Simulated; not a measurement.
The numbers below are computed, except where a source is named.
Neutral lead, configuration [Hg] 6p2.

Level of theory: scalar-relativistic Kohn-Sham, LDA (Slater exchange, Perdew-Wang correlation), spin-polarised, spherical densities, point nucleus; open shells are filled with parallel spins first (spin-orbit coupling, left out, can overturn this in heavy ions) (a radial shooting solver on a logarithmic mesh with Libxc functionals).

Energy parts (hartree):
total: -20870.7113
kinetic: 23591.8296
electron-nucleus: -52126.7638
Hartree: 8039.4670
exchange-correlation: -375.2441

Orbitals (lengths in bohr, moments of r in powers of bohr):
\begin{tabular}{lrrr}
orbital & occ. & eigenvalue (hartree) & <1/r> \\ \hline
1s up & 1 & -3236.484 & 101.4 \\
1s down & 1 & -3236.483 & 101.4 \\
2s up & 1 & -578.9233 & 23.80 \\
2s down & 1 & -578.9231 & 23.80 \\
2p up & 3 & -496.6952 & 20.90 \\
2p down & 3 & -496.6948 & 20.90 \\
3s up & 1 & -138.9548 & 8.816 \\
3s down & 1 & -138.9544 & 8.816 \\
3p up & 3 & -115.3852 & 7.975 \\
3p down & 3 & -115.3848 & 7.975 \\
3d up & 5 & -91.32688 & 7.487 \\
3d down & 5 & -91.32649 & 7.487 \\
4s up & 1 & -31.42821 & 3.800 \\
4s down & 1 & -31.42757 & 3.800 \\
4p up & 3 & -23.70347 & 3.413 \\
4p down & 3 & -23.70277 & 3.413 \\
4d up & 5 & -14.76687 & 3.069 \\
4d down & 5 & -14.76609 & 3.069 \\
4f up & 7 & -4.89282 & 2.675 \\
4f down & 7 & -4.89194 & 2.676 \\
5s up & 1 & -5.30390 & 1.602 \\
5s down & 1 & -5.30220 & 1.602 \\
5p up & 3 & -3.15559 & 1.368 \\
5p down & 3 & -3.15354 & 1.369 \\
5d up & 5 & -0.78168 & 1.005 \\
5d down & 5 & -0.77442 & 1.010 \\
6s up & 1 & -0.46335 & 0.5524 \\
6s down & 1 & -0.43236 & 0.5594 \\
6p up & 2 & -0.14908 & 0.3820 \\
6p down & 0 & -0.11294 & 0.3763 \\
\end{tabular}

The highest occupied level is 6p up at -4.057 eV. The density falls to 0.001 e/bohr^3 at r = 4.74 bohr.

Time and hardware: the calculation behind this took 0.42 s (wall time) on one thread (processor not recorded).
